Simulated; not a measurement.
Excited configurations of the americium ion Am+: one electron is placed in a higher orbital outside [Rn] 5f7. The ground configuration is [Rn] 5f7 7s1. Calculated with a radial shooting solver on a logarithmic mesh with Libxc functionals: non-relativistic Kohn-Sham, BLYP, spin-polarised, spherical densities, point nucleus; open shells are filled with parallel spins first (spin-orbit coupling, left out, can overturn this in heavy ions); relativity is left out, which matters for an element this heavy. Excitation = E - E(ground); binding = E(ion) - E, where the ion is the core of charge +2; n* = 2/sqrt(2 binding) in atomic units, and the quantum defect is n - n*.

outer orbital  excitation (eV)  binding (eV)     n*  quantum defect  eigenvalue (eV)  <r> (bohr)
6d                      -0.010        10.296  2.299           3.701           -6.660       2.996
6f                       6.772         3.513  3.936           2.064           -2.445       8.502
7p                       2.560         7.725  2.654           4.346           -5.809       5.116
7d                       5.615         4.670  3.414           3.586           -3.512       7.646

Estimate the row for 7f.

Answer. excitation (eV) 7.835; binding (eV) 2.450; n* 4.713; quantum defect 2.287; eigenvalue (eV) -1.812; <r> (bohr) 14.22. The Delta-SCF ionisation energy is 10.286 eV (NIST Atomic Spectra Database: 11.7 eV, semi-empirical). Self-interaction in the functional shifts the binding energies and quantum defects, so they are the method's values and not measured ones. Relativity is left out here, which matters for elements this heavy. Open shells are spherical and high-spin; term and fine-structure splittings are not resolved. A negative excitation energy means that this level of theory puts the configuration below the NIST ground configuration.

Cost: 7 timed runs behind this needed 0.34 to 0.72 s of wall time each (median 0.36 s), on one thread (processor not recorded).
